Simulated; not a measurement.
The ruthenium ion Ru2+, configuration [Kr] 4d6 (the NIST ground configuration). All-electron calculation, scalar-relativistic Kohn-Sham, LDA (Slater exchange, Perdew-Wang correlation), spin-polarised, spherical densities, point nucleus; open shells are filled with parallel spins first (spin-orbit coupling, left out, can overturn this in heavy ions). Program: a radial shooting solver on a logarithmic mesh with Libxc functionals.

Local quantities along the radius. ELF = 1/(1 + alpha^2) is the electron localisation function; alpha = (tau - tau_W)/tau_unif compares the Pauli kinetic energy density with that of the uniform gas (summed over spins); -r V(r) is the screened charge that the Kohn-Sham potential of spin up presents (atomic units). tau is taken from the large components.

r (bohr),ELF,alpha,-r V(r)
0.002328,0.999,0.02300,43.52
0.00308,0.999,0.02461,43.36
0.004108,0.999,0.02747,43.14
0.00548,0.999,0.03225,42.86
0.00725,0.998,0.04002,42.49
0.00967,0.997,0.05406,41.99
0.01279,0.994,0.07980,41.37
0.01707,0.982,0.1348,40.55
0.02258,0.938,0.2576,39.55
0.03012,0.759,0.5635,38.27
0.03985,0.433,1.143,36.75
0.05315,0.314,1.479,34.87
0.07088,0.511,0.9790,32.63
0.09379,0.737,0.5970,30.11
0.1251,0.726,0.6147,27.18
0.1655,0.417,1.184,24.06
0.2208,0.327,1.435,20.64
0.2921,0.655,0.7257,17.25
0.3896,0.773,0.5421,13.93
0.5154,0.501,0.9979,11.10
0.6875,0.192,2.049,8.593
0.9169,0.646,0.7405,6.502
1.213,0.758,0.5653,4.855
1.618,0.557,0.8920,3.713
2.141,0.255,1.709,3.073
2.856,0.067,3.717,2.679
3.778,0.009,10.68,2.405
5.039,0.000,55.39,2.193
6.668,0.000,570.9,2.068

On this mesh the ELF has minima near r = 0.053, 0.19, 0.69 bohr, which separate the shells, and maxima near 0.11 (0.77), 0.39 (0.77), 1.1 (0.76).

Cost: the calculation behind this took 0.29 s (wall time) on one thread of Arm Neoverse N1. The host was shared, so the time is rough.
